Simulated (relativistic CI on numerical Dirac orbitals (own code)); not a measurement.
Level scheme of Es V

Method of calculation: Dirac-Coulomb-Breit CI, orbitals from a KLI potential per configuration, model QED (radiative potential, 1s self-energy scaled to tabulated hydrogen-like ionisation energies), valence Slater integrals scaled by 0.85 (own radial code, finite nucleus).

Configurations in the expansion (outside the closed core [Rn]): 5f9.

The lowest level is 5f9 6H°_15/2, with 67 % of that term; Hund's rules for 5f9 give 6H° with J = 15/2, in agreement.

```tsv
No.	Configuration	Term	J	E (cm⁻¹)	%	Landé g	Lifetime (s)	jj configuration (%)
1	5f9	6H°	15/2	0.0	67	1.279		5f7/2^3 (65)
2	5f9	4F°	9/2	8104.0	41	1.287		5f7/2^3 (74)
3	5f9	6F°	11/2	8418.1	39	1.304	8.87e+02	5f7/2^3 (59)
4	5f9	6H°	13/2	9454.2	82	1.250	2.70e-02	5f5/2^5 5f7/2^4 (75)
5	5f9	6H°	11/2	13922.1	40	1.296	1.13e-01	5f5/2^5 5f7/2^4 (65)
6	5f9	4D°	3/2	14568.4	32	1.179		5f7/2^3 (78)
7	5f9	6H°	9/2	15451.1	46	1.163	4.87e-02	5f5/2^5 5f7/2^4 (69)
8	5f9	6F°	7/2	16192.0	55	1.277	3.95e-02	5f5/2^5 5f7/2^4 (75)
9	5f9	6H°	7/2	17211.9	46	0.973	3.72e-01	5f5/2^5 5f7/2^4 (36)
10	5f9	2K°	15/2	17462.5	25	1.091	1.53e-02	5f5/2^5 5f7/2^4 (56)
11	5f9	6H°	5/2	18287.9	29	0.810	1.13e+00	5f5/2^5 5f7/2^4 (34)
12	5f9	6F°	5/2	19751.0	45	1.042	1.80e-01	5f5/2^5 5f7/2^4 (62)
13	5f9	6F°	1/2	20161.1	51	-0.209	7.84e-02	5f5/2^5 5f7/2^4 (78)
14	5f9	4K°	17/2	22830.7	47	1.105	9.18e-02	5f5/2^5 5f7/2^4 (98)
15	5f9	4M°	21/2	23755.6	75	1.115		5f5/2^5 5f7/2^4 (87)
16	5f9	4L°	19/2	24410.7	52	1.106	1.95e+01	5f5/2^5 5f7/2^4 (91)
17	5f9	4P°	5/2	25994.9	37	1.398	4.87e-02	5f5/2^5 5f7/2^4 (47)
18	5f9	4G°	11/2	26000.1	38	1.213	6.74e-03	5f5/2^4 5f7/2^5 (61)
19	5f9	6F°	9/2	26000.9	35	1.215	1.07e-02	5f5/2^4 5f7/2^5 (59)
20	5f9	4I°	13/2	26258.9	31	1.063	1.66e-02	5f5/2^5 5f7/2^4 (76)
21	5f9	6F°	3/2	27494.9	42	1.401	2.38e-02	5f5/2^5 5f7/2^4 (40)
22	5f9	4D°	7/2	28108.8	35	1.321	2.01e-02	5f5/2^5 5f7/2^4 (43)
23	5f9	4I°	11/2	28503.9	31	1.031	1.96e-02	5f5/2^5 5f7/2^4 (62)
24	5f9	4F°	9/2	30045.9	29	1.072	1.42e-02	5f5/2^5 5f7/2^4 (63)
25	5f9	4K°	15/2	30935.5	25	1.015	3.40e-02	5f5/2^5 5f7/2^4 (62)
26	5f9	4I°	9/2	31944.5	34	0.930	5.97e-02	5f5/2^5 5f7/2^4 (71)
27	5f9	4I°	15/2	32644.8	32	1.067	1.02e-02	5f5/2^4 5f7/2^5 (70)
28	5f9	4F°	3/2	32861.8	36	0.970	1.47e-02	5f5/2^5 5f7/2^4 (63)
29	5f9	4G°	7/2	33198.9	34	1.045	4.24e-02	5f5/2^5 5f7/2^4 (67)
30	5f9	4F°	5/2	33614.9	31	1.141	9.44e-03	5f5/2^4 5f7/2^5 (56)
```

Energies count from the lowest computed level; ° marks odd parity; lifetimes are radiative, by E1, M1, E2, M2 decay to levels of this space only; some are left blank where a channel outside the calculation adds to the decay or the decay crosses a small, uncertain gap. Filled j subshells are mostly left out of the jj labels.

The mean weight of the leading LS term, summed over parents, in these 30 levels is 41 %, and that of the leading jj configuration (from the same eigenvectors) 65 %, so jj coupling describes them better and the LS labels are nominal.

One configuration and one scale for all Slater integrals: terms of lower spin can come out thousands of cm⁻¹ low, and their order can be wrong.

LS names give the leading component of a level, which can be under half, so a name can repeat, a term be missing and a line seem to break the LS rules.

Timing: the calculation behind this took 0.4 s of wall time on one thread (processor not recorded).
